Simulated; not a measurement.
`CC(Cl)[SiH2]O` + H₂ → `CC([SiH3])Cl` + H₂O at 600 K and 1 bar (hydrogenolysis of the Si–O bond).

Calculated with an electronic-structure code (gas phase, PBE0-D4/def2-TZVP geometries, no zero-point term in ΔE). CBS: MP2 limit from def2 TZ/QZ plus the TZ coupled-cluster correction, frozen cores. This one scheme is used for every species. Each species was taken in one conformer, which may not be the lowest.

```csv
species,CCSD(T)/CBS energy (Eh),H − E (kJ/mol),S (J/(mol·K))
`CC(Cl)[SiH2]O`,-904.40452,298.0,454.7
H₂,-1.17544,43.9,150.8
`CC([SiH3])Cl`,-829.17173,271.2,414.8
H₂O,-76.37941,76.8,212.8
```

H − E and S are ideal-gas, rigid-rotor, harmonic terms from PBE0-D4/def2-TZVP, for one conformer and one mirror image of each species. For small species the MP2-based limit differs from directly extrapolated CCSD(T) by up to some mEh (0.8 for H₂); such offsets cancel only in part. 1 Eh = 2625.50 kJ/mol, R = 8.31446 J/(mol·K).

Q: By hand: ΔE, ΔH, ΔS and ΔG.

A: ΔE = (-829.17173) + (-76.37941) − (-904.40452) − (-1.17544) = 0.02882 Eh = 75.7 kJ/mol. Δ(H − E) = 271.2 + 76.8 − 298.0 − 43.9 = 6.1, so ΔH = 81.8 kJ/mol. ΔS = 414.8 + 212.8 − 454.7 − 150.8 = 22.1 J/(mol·K). ΔG = 81.8 − 600 × (22.1)/1000 = 68.5 kJ/mol.

Q: By hand: the equilibrium constant, and the temperature at which ΔG would vanish if ΔH and ΔS stayed fixed.

A: log₁₀ K = −ΔG/(RT ln 10) = -6.0. ΔG = 0 at ΔH/ΔS = 3701 K, far beyond where these terms or the molecules hold.

ΔH outweighs TΔS. A doubt of 5 kJ/mol in ΔE shifts log₁₀ K by 0.4 here. Other conformers and mirror images would add mixing entropy, several J/(mol·K) or more a flexible species. These are equilibria of isolated gas molecules and say nothing of rates. Largest T1 diagnostic: 0.010 (customary marks: 0.02 for closed shells, 0.045 for open ones).

Wall times of runs on species here (2 to 12 atoms): PBE0-D4/def2-TZVP relaxation (4 runs), 0.15 to 33 s each; PBE0-D4/def2-TZVP vibrational analysis (4 runs), 0.15 s to 3.5 min each. They ran on 2 to 4 threads of Arm Neoverse V1 or Arm Neoverse V2 (where recorded). Some hosts were shared with other jobs. The program was a development build.
